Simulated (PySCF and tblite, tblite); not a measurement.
One step of a conformer study of C₇H₈FN, numbered as in [NH2:1][CH2:2][c:3]1[cH:4][cH:5][cH:6][c:7]([F:8])[cH:9]1: GFN2-xTB geometry optimisation, gas phase in tblite; conformer with 59°, -88°.

Torsions listed: H1–N1–C2–C3, N1–C2–C3–C4. Of a mirror pair one member is shown.

Input:

```
{"job": {"xc": "GFN2-xTB", "basis": "xTB", "kind": "relax"}, "charge": 0, "multiplicity": 1}
N     -2.654200     0.009700    -0.500500
C     -1.833400    -0.297700     0.643000
C     -0.357700    -0.136600     0.334100
C      0.378300    -1.195400    -0.198300
C      1.728200    -1.041900    -0.504700
C      2.339900     0.195000    -0.326700
C      1.606400     1.261000     0.178400
F      2.202400     2.452000     0.362000
C      0.266200     1.104400     0.508200
H     -2.386400    -0.579600    -1.276500
H     -2.471200     0.966200    -0.798200
H     -2.109100     0.340000     1.496000
H     -2.030200    -1.328800     0.988400
H     -0.086800    -2.173100    -0.348300
H      2.295100    -1.867800    -0.908600
H      3.389500     0.339600    -0.557600
H     -0.284100     1.965000     0.899600
```

Launched as:

```sh
OMP_NUM_THREADS=1 python ens_run.py task.json out
```

Output (atoms count from 0 there):

```
step      E/eV     max force
  0    -726.45239    0.961
  1    -726.47966    0.280
  2    -726.48948    0.244
  3    -726.49765    0.217
  4    -726.50028    0.145
  5    -726.50171    0.081
  6    -726.50253    0.087
  7    -726.50335    0.089
  8    -726.50386    0.049
  9    -726.50419    0.037
 10    -726.50419    0.037
 11    -726.50436    0.034
 12    -726.50483    0.029
 13    -726.50495    0.028
 14    -726.50527    0.034
 15    -726.50549    0.039
 16    -726.50571    0.036
 17    -726.50586    0.030
 18    -726.50600    0.028
 19    -726.50613    0.030
 20    -726.50622    0.021
 21    -726.50627    0.014
 22    -726.50629    0.010
 23    -726.50630    0.009
 24    -726.50632    0.010
 25    -726.50633    0.010
 26    -726.50635    0.008
 27    -726.50636    0.008
 28    -726.50637    0.007
 29    -726.50637    0.007
 30    -726.50638    0.006
 31    -726.50638    0.005
 32    -726.50638    0.004
```
